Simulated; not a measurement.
The gradient vanishes at this geometry of Hf2O.

```xyz
3

Hf    -0.7363     0.0000    -1.3028
Hf     1.3309     0.0000     0.6841
O     -0.5947     0.0000     0.6187
```
Charge 0, spin multiplicity 1.

Problem. Is this stationary point a minimum or a saddle point for PBE/def2-TZVP with def2 ECPs, restricted? Give the evidence from the Hessian.

Solution. Minimum. Harmonic wavenumbers (cm⁻¹): 126, 426, 628. Spin–orbit coupling is left out, which matters for heavy atoms. The multiplicity was held at 1; other spin states were not compared, and one may lie lower.
